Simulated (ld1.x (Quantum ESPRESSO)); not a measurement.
# revPBE ultrasoft dataset for samarium, fully relativistic all-electron reference.

* Element: samarium (Sm)
* Generator: ld1.x (Quantum ESPRESSO) 7.5
* Type: ultrasoft
* Functional: revPBE
* Relativity: fully relativistic
* Frozen core: [Kr] 4d10
* Valence charge: 16
* Reference configuration: 4f6 5s2 5p6 5d0 6s1 6p0 (charge +1)
* Partial waves: 5s (bound): rcut 1.80, rcutus 1.95 bohr; 6s (bound): rcut 1.80, rcutus 1.95 bohr; 5p (bound): rcut 2.30, rcutus 2.65 bohr; 6p (bound, empty): rcut 2.30, rcutus 2.65 bohr; 5d (bound, empty): rcut 3.70, rcutus 4.10 bohr; 5d channel at 3.25 Ry: rcut 3.70, rcutus 4.10 bohr; 4f (bound): rcut 1.30, rcutus 1.40 bohr; 4f channel at 4.35 Ry: rcut 1.30, rcutus 1.40 bohr
* Local potential: all-electron potential smoothed inside 2.60 bohr (lloc = -1)
* Core correction: Bessel-smoothed model core inside 0.80 bohr
* Augmentation charge: PSQ, inside the norm-conserving radii

Open shells are filled in proportion to 2j + 1 (rel_dist='average').

Calculated quality:

```json
{"Configuration tests": "test run stopped at test 5 of 7 (negative rho)", "Lowest eigenvalue of the overlap operator": "-40.72 (s channel); it is negative, so in a basis up to 400 Ry S is not positive definite and the file is unfit for use", "Density cutoff estimated by the generator": "409 Ry"}
```

The ghost test of this file was not conclusive. Its overlap operator is not positive definite in a basis up to 400 Ry (lowest eigenvalue s -40.72, p1/2 -0.86, p3/2 -17.82), so the file is unfit for use: the generalised eigenproblem breaks down once the basis is large enough, and its test numbers describe a broken file.

Generation and tests took about 4.3 s on one core of a shared server CPU.
